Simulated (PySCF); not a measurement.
Solvent effects on NMR parameters

Bonds (- single, = double, # triple, : aromatic): C1-N2, N2-C3, C3=O4, C3-C5, C5-O6, O6-C7. C1 carries H8, H9, H10; N2 carries H11; C5 carries H12, H13; C7 carries H14, H15, H16.

GIAO PBE0/pcSseg-1 in PySCF 2.14.0 with density-fitted response routines on one PBE0-D3(BJ)/def2-SVP conformer, non-relativistic, equivalent nuclei averaged. Solvents enter as an IEF-PCM continuum (cyclohexane with ε = 2.0, dimethylsulfoxide with ε = 46.8) around the gas-phase geometry. Shifts are referred to TMS computed in the same medium.

In cyclohexane, δ in ppm: C3 170.6, C5 74.3, C7 59.2, C1 24.2, H11 5.85, H12/H13 3.64, H14/H15/H16 3.22, H8/H9/H10 2.94. Dipole moment 3.55 D.

(1) How does each δ change in the more polar medium?

(2) Which nuclei move most (in ppm), and what does the model miss?

## Answers

(1) 
| atoms | environment | Δδ, dimethylsulfoxide |
| --- | --- | --- |
| C3 | amide carbonyl carbon | +2.9 |
| C5 | sp3 CH2 bonded to O, α to a carbonyl | +0.6 |
| C7 | methyl carbon bonded to O | +0.7 |
| C1 | methyl carbon bonded to N | +0.6 |
| H11 | hydrogen on an amide-type nitrogen | +0.42 |
| H12/H13 | hydrogen on an sp3 CH2 bonded to O, α to a carbonyl | +0.07 |
| H14/H15/H16 | hydrogen on a methyl carbon bonded to O | +0.07 |
| H8/H9/H10 | hydrogen on a methyl carbon bonded to N | +0.01 |

Changes are relative to cyclohexane. The dipole moment becomes 4.13 D in dimethylsulfoxide.

(2) C3 (amide carbonyl carbon, +2.9 ppm) in dimethylsulfoxide. A continuum only polarises the solute; specific hydrogen bonds, the anisotropy of aromatic solvents and changes of geometry or conformer are outside it.

Time and hardware: of two timed runs behind this (PBE0/pcSseg-1 NMR shielding; inputs of 16 atoms), the shorter took 26 s of wall time and the longer 27 s, on one thread (processor not recorded).
